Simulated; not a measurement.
```xyz
15

C     0.602   -0.485    1.740
C     0.900    0.553    0.661
Si   -0.140    0.359   -0.874
N    -0.110   -1.140   -1.683
N    -1.764    0.649   -0.449
Cl    0.666    1.682   -2.266
H     1.237   -0.346    2.619
H    -0.438   -0.434    2.071
H     0.776   -1.499    1.370
H     1.949    0.500    0.355
H     0.757    1.569    1.049
H    -0.533   -1.962   -1.286
H     0.583   -1.351   -2.379
H    -1.998    1.373    0.211
H    -2.488    0.532   -1.139
```

Charge 0, multiplicity 1.

Q: List the PBE/def2-TZVPP orbital energies in eV (the Gaussian-basis code of the program). (Estimate.)

A: The calculation gave: Occupied: -2738.18, -1780.14, -379.96, -379.89, -268.70, -268.53, -248.77, -189.45, -189.31, -189.30, -137.72, -94.52, -94.44, -94.40, -21.44, -20.74, -19.69, -18.63, -15.15, -12.85, -12.22, -12.11, -10.83, -10.22, -10.01, -9.66, -8.85, -8.35, -7.87, -7.44, -6.93, -6.23, -6.01. Lowest empty: -0.12, 0.63, 0.95, 1.33, 1.45, 1.71, 2.14, 2.29.
